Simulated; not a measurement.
Reactions of C3H6Si (`C#CC[SiH3]`).

Program: an electronic-structure code. Geometries: PBE0-D4/def2-TZVP. ΔE: electronic, gas phase. CCSD(T)/CBS is the MP2 limit (def2-TZVPP, def2-QZVPP) plus CCSD(T) − MP2 in def2-TZVPP, frozen cores. This one scheme is used for every species. Functionals use def2-TZVPP. Elements past krypton have def2 core potentials. For Ge, In, Sb outer-core shells are correlated without core-valence functions, which leaves a few kJ/mol of doubt a bond. Scalar relativity is left out up to krypton. Each species was taken in one conformer, which may not be the lowest. Close contacts that the SMILES don't draw, and that count in the energies: H···Al 2.00 Å in `C[SiH]([AlH2])N[SiH3]`.

| reaction | CCSD(T)/CBS(def2) (kJ/mol) |
| --- | --- |
| `C#CC[SiH3]` + `CCO` → `C#CCOCC` + SiH₄ | 76 |
| `C#CC[SiH3]` + `C[SiH](N)[AlH2]` → `C[SiH]([AlH2])N[SiH3]` + `C#CC` | -80 |
| `C#CC[SiH3]` + `[SiH3]P` → `[SiH3]P[SiH3]` + `C#CC` | ? |
| `C#CC[SiH3]` + `[OH][GeH2][SiH3]` → `C#C[O][GeH2][SiH3]` + `C[SiH3]` | ? |
| `C#CC[SiH3]` + `[OH][SbH2]` → `[SiH3]C[O][SbH2]` + `C#C` | 91 |
| `C#CC[SiH3]` + `C#CO` → `C#COC[SiH3]` + `C#C` | 79 |
| `C#CC[SiH3]` + `[OH][In]([F])[SH]` → `[F][In]([SH])[O][SiH3]` + `C#CC` | -105 |
| `C#CC[SiH3]` + `O[SiH2]N[SiH3]` → `[SiH3]N[SiH2]O[SiH3]` + `C#CC` | ? |
| `C#CC[SiH3]` + `CCOC` → `C#CCOCC` + `C[SiH3]` | -3 |
| `C#CC[SiH3]` + `F[SiH3]` → `C#CC[SiH2]F` + SiH₄ | -10 |

Q: Fill in the missing values. (Best estimate.)

A: The calculation gave: `C#CC[SiH3]` + `[SiH3]P` → `[SiH3]P[SiH3]` + `C#CC`: -33.9 kJ/mol; `C#CC[SiH3]` + `[OH][GeH2][SiH3]` → `C#C[O][GeH2][SiH3]` + `C[SiH3]`: +52.6 kJ/mol; `C#CC[SiH3]` + `O[SiH2]N[SiH3]` → `[SiH3]N[SiH2]O[SiH3]` + `C#CC`: -110.5 kJ/mol.

Largest T1 diagnostic: 0.016, for `[OH][In]([F])[SH]`.

Wall-clock times of runs on species here (4 to 15 atoms): PBE0-D4/def2-TZVPP single point (24 runs), 0.4 to 6.5 s each on 2 to 4 threads, plus one NVIDIA H100 GPU for 2 of the runs; PBE0-D4/def2-TZVP vibrational analysis (19 runs), 6 s to 5.2 min each on 2 to 4 threads. They ran on various AMD EPYC, Arm Neoverse and Intel Xeon processors (where recorded). Some hosts and some GPUs were shared with other jobs. The program was a development build.
